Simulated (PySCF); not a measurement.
Simulated absorption spectrum

Species: SiHMe2I, C2H7ISi.
SMILES: `[H][Si](C)(C)I`

Computed with TDDFT B3LYP/def2-SVPD, vertical, gas phase, core orbitals frozen in the response, def2 core potentials past Kr (PySCF). Isolated species at its PBE0-D3(BJ)/def2-SVP geometry, gas phase. Spin–orbit coupling is left out.

Each state is given a Gaussian of 0.4 eV full width at half maximum, with ε(max) = 2.175×10⁸ f / Δν̃ (Δν̃ the width in cm⁻¹). The width is an assumption, not a result. The curve ends short of the highest state used, and states not computed would add to its high-energy end.

```tsv
λ (nm)	ε (L mol⁻¹ cm⁻¹)
184.8	5899
186.6	7754
188.4	8951
190.3	9024
192.1	7972
193.9	6233
195.7	4340
197.5	2709
199.3	1525
201.1	782
203.0	360
204.8	181
206.6	134
208.4	171
210.2	274
212.0	433
213.8	634
215.7	865
217.5	1065
219.3	1211
221.1	1276
222.9	1251
224.7	1144
226.5	980
228.4	778
230.2	588
232.0	420
233.8	284
235.6	183
237.4	112
239.2	65
241.1	35
242.9	19
244.7	10
246.5	5
248.3	2
```

Task: Locate the maxima and give the states behind the curve.

Result: 222 nm (5.60 eV), ε about 1300, made up of S1 (54%) and S2 (46%); 189 nm (6.54 eV), ε about 9200, made up of S3 (58%) and S4 (42%) (ε in L mol⁻¹ cm⁻¹; maxima over ε = 5, shares over 10%). The states used: S1 5.59 eV (f 0.010); S2 5.60 eV (f 0.0086); S3 6.54 eV (f 0.079); S4 6.55 eV (f 0.057); S5 6.90 eV (f 0.0043); S6 6.97 eV (f 0.0028); S7 7.13 eV (f 0.0020); S8 7.16 eV (f 0.016); S9 7.29 eV (f 0.038); S10 7.31 eV (f 0.019).

Task: On this curve, what absorbance would a 10⁻⁵ mol/L sample give at 222 nm over a 1 cm path?

Result: 222 nm is 5.585 eV, where ε is about 1300 L mol⁻¹ cm⁻¹, so A = ε c l ≈ 0.013 (Beer–Lambert, with the gas-phase spectrum and the assumed width).

Task: Coming from long wavelengths, where does ε first pass 100 L mol⁻¹ cm⁻¹?

Result: At about 238 nm (5.21 eV), 0.38 eV below S1.

Task: What would ε be at 6.54 eV, the highest of these maxima, with half the width (0.2 eV)?

Result: About 18200 L mol⁻¹ cm⁻¹ against 9150, a factor of about 1.99; a lone state at its own centre would give exactly 2.

All these states lie below the vertical ionisation energy of 9.51 eV (ΔSCF).

Hardware: one thread, x86-64 server (shared host). Cost: 30 s.
